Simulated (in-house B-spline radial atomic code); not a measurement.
Response and correlation of the flerovium ion Fl²⁺

Closed shell [Rn] 5f14 6d10 7s2. Computed with an all-electron radial atomic-structure program (B-spline basis): Dirac-Hartree-Fock, relativistic RPA (time-dependent Dirac-Hartree-Fock) for the response and second-order many-body perturbation theory for correlation, no-pair Dirac-Coulomb Hamiltonian, finite nucleus, speed of light scaled by 100 (non-relativistic limit).

The configuration is carried over from the isoelectronic series.

Command:
```bash
python run_mb.py task.json out
```
Settings (nuclear radius in fm, box in bohr, cutoff in hartree):
```
basis_form          2
Z                   114
core_configuration  [Rn] 5f14 6d10 7s2
rms_radius          6.10357
mass_number         290
speed_of_light      13703.59991
box_radius          18.686
lmax                7
intervals           63
virtual_cutoff      324900.0
```

Time taken, with all properties: 38 s on 1 thread of Arm Neoverse V1 (shared host).

```
multipole (bohr³, bohr⁵, bohr⁷)  uncoupled  coupled RPA
                         dipole     32.134       34.176
                     quadrupole     123.87            ?
                       octupole     1345.9       1786.2
```

Question: What is the coupled quadrupole polarisability?

Answer: 165.47 atomic units, +34 % against the uncoupled value.

Question: Which subshells carry the dipole polarisability?

Answer: 7s1/2 99.9 %, 6d5/2 0.4 %, 6d3/2 0.2 %.

Question: What does the dipole shielding factor come to?

Answer: The dipole shielding factor is 0.982, against the exact N/Z = 112/114 = 0.982 of the non-relativistic theorem.

Dipole polarisability at imaginary frequency:

| u (Eh) | α(iu) (bohr³) |
| --- | --- |
| 0 | 34.17 |
| 0.26 | 18.64 |
| 0.779 | 7.013 |
| 1.56 | 3.637 |
| 2.6 | 2.033 |
| 5.2 | 0.8031 |
| 10.4 | 0.2872 |
| 26 | 0.06218 |

Question: What dispersion coefficients follow for two such ions (the dispersion part alone)?

Answer: C6 = (3/π)∫α(iu)²du = 289.1 hartree·bohr⁶ and C8 = 8728 hartree·bohr⁸.

Lowest J = 1 odd-parity excitations:

```
energy (eV)  oscillator strength  leading channel  weight
     3.1607             9.17e-10     7s1/2 → p1/2   0.667
     6.4816                  1.6     7s1/2 → p3/2    0.65
     14.549             2.78e-09     7s1/2 → p1/2   0.667
     14.828               0.0267     7s1/2 → p3/2   0.665
     18.272             1.56e-09     7s1/2 → p1/2   0.667
     18.382               0.0251     7s1/2 → p3/2   0.666
     20.936              1.9e-11     7s1/2 → p1/2   0.665
     21.042               0.0376     7s1/2 → p3/2   0.665
```

For an outer ns² shell RPA puts the lowest triplet far too low, and second order misses the ns²-np² near-degeneracy.

Second-order correlation energy by the highest angular momentum of the excited pair (hartree): s -0.02387, p -0.2739, d -0.8398, f -1.955, g -2.887, h -1.02, i -0.4793, k -0.2418.

Question: What is the second-order correlation energy at the partial-wave limit?

Answer: The listed waves sum to -7.7206 hartree; extrapolating the increments as (l + 1/2)⁻⁴ gives -8.2149 hartree, -2 eV per electron.
